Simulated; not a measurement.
The numbers below are computed, except where a source is named.
Am4+, 91 electrons, occupied as [Hg] 5f5 6p5 7s1 (not the ground configuration).

Level of theory: scalar-relativistic Kohn-Sham, r2SCAN, spin-polarised, spherical densities, finite nucleus; open shells are filled with parallel spins first (spin-orbit coupling, left out, can overturn this in heavy ions); meta-GGA in the generalised Kohn-Sham scheme; Fermi nuclear charge, rms radius 5.9048 fm (a radial shooting solver on a logarithmic mesh with Libxc functionals).

Energy parts (Ry):
| part | energy |
|---|---|
| total | -60731.8452 |
| kinetic | 72321.9762 |
| electron-nucleus | -154234.0638 |
| Hartree | 22178.0710 |
| exchange-correlation | -997.8285 |

Orbitals (lengths in bohr, moments of r in powers of bohr; <r^-3> diverges for s and p1/2; r(max) is where P^2 peaks):
| orbital | occ. | eigenvalue (Ry) | <r^-3> | r(max) | <r> |
|---|---|---|---|---|---|
| 1s up | 1 | -9230.561 | - | 0.007661 | 0.01301 |
| 1s down | 1 | -9230.554 | - | 0.007661 | 0.01301 |
| 2s up | 1 | -1753.149 | - | 0.04594 | 0.05458 |
| 2s down | 1 | -1753.147 | - | 0.04594 | 0.05458 |
| 2p up | 3 | -1441.010 | 54530 | 0.03961 | 0.05131 |
| 2p down | 3 | -1441.006 | 54530 | 0.03961 | 0.05131 |
| 3s up | 1 | -451.1271 | - | 0.1302 | 0.1408 |
| 3s down | 1 | -451.0587 | - | 0.1302 | 0.1408 |
| 3p up | 3 | -364.8508 | 13420 | 0.1338 | 0.1458 |
| 3p down | 3 | -364.7787 | 13430 | 0.1338 | 0.1458 |
| 3d up | 5 | -293.2781 | 1443 | 0.1097 | 0.1329 |
| 3d down | 5 | -293.2224 | 1443 | 0.1097 | 0.1329 |
| 4s up | 1 | -120.4378 | - | 0.2896 | 0.3039 |
| 4s down | 1 | -120.4004 | - | 0.2896 | 0.3040 |
| 4p up | 3 | -92.18719 | 3593 | 0.3107 | 0.3284 |
| 4p down | 3 | -92.16085 | 3589 | 0.3108 | 0.3284 |
| 4d up | 5 | -64.83552 | 354.9 | 0.3136 | 0.3403 |
| 4d down | 5 | -64.80329 | 354.6 | 0.3137 | 0.3403 |
| 4f up | 7 | -36.37862 | 80.24 | 0.2713 | 0.3339 |
| 4f down | 7 | -36.31677 | 80.21 | 0.2714 | 0.3338 |
| 5s up | 1 | -30.03876 | - | 0.5985 | 0.6286 |
| 5s down | 1 | -29.83459 | - | 0.5971 | 0.6265 |
| 5p up | 3 | -21.21628 | 868.2 | 0.6653 | 0.7074 |
| 5p down | 3 | -20.94112 | 880.0 | 0.6633 | 0.7045 |
| 5d up | 5 | -12.11134 | 71.75 | 0.7461 | 0.8210 |
| 5d down | 5 | -11.76996 | 72.98 | 0.7434 | 0.8172 |
| 6s up | 1 | -7.30515 | - | 1.249 | 1.340 |
| 6s down | 1 | -6.95832 | - | 1.255 | 1.357 |
| 6p up | 3 | -4.98944 | 165.0 | 1.468 | 1.603 |
| 6p down | 2 | -4.70809 | 156.8 | 1.480 | 1.622 |
| 5f up | 5 | -3.74137 | 8.829 | 0.9320 | 1.159 |
| 5f down | 0 | -3.36098 | 8.857 | 0.9264 | 1.168 |
| 6d up | 0 | -2.74595 | 9.740 | 1.909 | 2.159 |
| 7s up | 1 | -2.53463 | - | 2.707 | 2.847 |
| 6d down | 0 | -2.48631 | 9.625 | 1.904 | 2.169 |
| 7s down | 0 | -2.22931 | - | 2.743 | 2.947 |
| 7p up | 0 | -1.89961 | 40.48 | 3.186 | 3.326 |

The highest occupied level is 7s up at -34.485 eV. The configuration is held as typed, so some empty levels lie below it. Spin moment in Bohr magnetons: 7. The electron density at the nucleus is 8.75e+06 e/bohr^3 (large components only). The spin density at the nucleus is 443.5 e/bohr^3 (1s -0.9, 2s 0.9, 3s -23.5, 4s 35.7, 5s -101.1, 6s 72.6, 7s 459.9).

The run behind this took 0.4 s of wall time on one thread (processor not recorded).
